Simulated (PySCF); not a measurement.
NMR data simulated for an unnamed compound:

$^{1}$H NMR (500 MHz, computed): δ 5.62 (t, 1H), 4.80 (m, 2H), 3.98 (t, 3H), 2.12 (q, 2H), 1.88 (m, 2H).

$^{13}$C{$^{1}$H} NMR (computed): δ 175.1 (C), 130.3 (CH), 24.1 (CH2), 21.3 (CH2).

Theoretical values (PySCF 2.14.0 with density-fitted response routines): NMR shieldings at PBE0/pcSseg-1/GIAO, GFN2-xTB structure. One averaged value for each set of equivalent atoms, no solvent, a single conformation, no relativistic terms.

Chemical shifts δ = σref − σ; $^{1}$H (σ = 31.72 ppm) and $^{13}$C (σ = 186.93 ppm) against TMS, all at this level.

Which of these does the molecule contain: an OH group, an S-methyl group, a non-aromatic C=C double bond, a Si–H bond, a CH3CH2 unit?

Results:


- An OH group: no.
- An S-methyl group: no.
- A non-aromatic C=C double bond: yes.
- A Si–H bond: yes (δH 3.98 (t)).
- A CH3CH2 unit: no.

The data belong to `[SiH3]CC1=C[SiH2]C1`, C$_{4}$H$_{10}$Si$_{2}$; they needn't prove each group on their own.

Carbon signals by region: 1 in the far downfield region (above 160 ppm), 1 in the sp2 and nitrile region (100–160 ppm), 2 below 50 ppm. Above 160 ppm: 175.1, fully substituted alkene carbon.

Shifts are as computed. Against solution values, carbons near 30 ppm lie about +3 ppm off and those near 130 ppm about +5 ppm. Of 1211 compounds with measured shifts, 218 miss one by over three times the rms of a fit or turn the order of signals round; such compounds aren't used in these exercises. Multiplicities follow the n + 1 count of equivalent neighbours, as no J values were calculated; m marks all less simple cases, F and P coupling included.

Run time: the PBE0/pcSseg-1 NMR shielding run behind this (16 atoms in its input) took 79 s of wall time on one thread of Intel Xeon at 2.5 GHz, with a peak memory of 0.75 GiB. The host was shared with other jobs, which can slow a run.
